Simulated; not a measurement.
GeHMe2(NHMe) (C₃H₁₁GeN). The state is a singlet with charge 0. Geometry PBE0-D4/def2-SVP; atoms count from 1.

```xyz
16

C     1.906   -0.653   -1.092
C    -1.206    0.011   -1.513
C    -0.849    0.464    2.171
Ge    0.380    0.348   -0.412
N     0.167   -0.144    1.348
H     0.657    1.869   -0.387
H     2.150   -0.339   -2.117
H     1.684   -1.731   -1.109
H     2.787   -0.488   -0.455
H    -1.052    0.382   -2.538
H    -2.088    0.518   -1.094
H    -1.420   -1.068   -1.564
H     0.262   -1.141    1.518
H    -0.657    0.277    3.242
H    -0.831    1.559    2.038
H    -1.890    0.136    1.964
```

**Question.** Estimate the Mulliken populations from the PBE0/def2-TZVP orbitals of the program.

**Answer.** 
```json
{"atom": "C1", "charge (e)": "-0.49"}
{"atom": "C2", "charge (e)": "-0.50"}
{"atom": "C3", "charge (e)": "-0.29"}
{"atom": "Ge4", "charge (e)": "0.35"}
{"atom": "N5", "charge (e)": "-0.45"}
{"atom": "H6", "charge (e)": "-0.02"}
{"atom": "H7", "charge (e)": "0.14"}
{"atom": "H8", "charge (e)": "0.13"}
{"atom": "H9", "charge (e)": "0.15"}
{"atom": "H10", "charge (e)": "0.14"}
{"atom": "H11", "charge (e)": "0.14"}
{"atom": "H12", "charge (e)": "0.13"}
{"atom": "H13", "charge (e)": "0.21"}
{"atom": "H14", "charge (e)": "0.13"}
{"atom": "H15", "charge (e)": "0.12"}
{"atom": "H16", "charge (e)": "0.11"}
```
Mulliken values depend strongly on the basis.

**Question.** And the Mayer bond orders between heavy atoms (over 0.3)?

**Answer.** C1–Ge4 0.98 (1.95 Å); C2–Ge4 0.92 (1.96 Å); C3–N5 1.02 (1.44 Å); Ge4–N5 1.02 (1.84 Å).
